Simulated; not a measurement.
The gradient vanishes at this geometry of CH6OSi2 (drawn as O=C([SiH3])[SiH3]) (point group C2v).

```xyz
10

O      0.2801    -1.2559    -1.4591
C      0.1037    -0.4648    -0.5399
Si    -1.7374    -0.1937     0.0765
Si     1.6848     0.4293     0.1972
H     -2.2603    -1.5196     0.5257
H     -1.8119     0.7924     1.1987
H     -2.5334     0.2974    -1.0890
H      2.3345     1.1836    -0.9172
H      2.6090    -0.6331     0.6975
H      1.3307     1.3645     1.3096
```
Charge 0, spin multiplicity 1.

**Question.** Is this stationary point a minimum or a saddle point for PBE/def2-TZVP, restricted? Give the evidence from the Hessian.

**Answer.** Saddle of order 2, 79i, 48i cm⁻¹. Vibrational wavenumbers (cm⁻¹): 79i, 48i, 152, 261, 305, 382 (the lowest ones). The lowest imaginary mode moves mainly H8, H5, H9, H7, H10. Stepping along it and relaxing lowers the energy by 0.63 kcal/mol: the bonds are kept (that point against this one: another conformation, H–Si–C–Si torsions 37/80/81/159/160° against 0/121°), and the point group is then C2 (minimum).
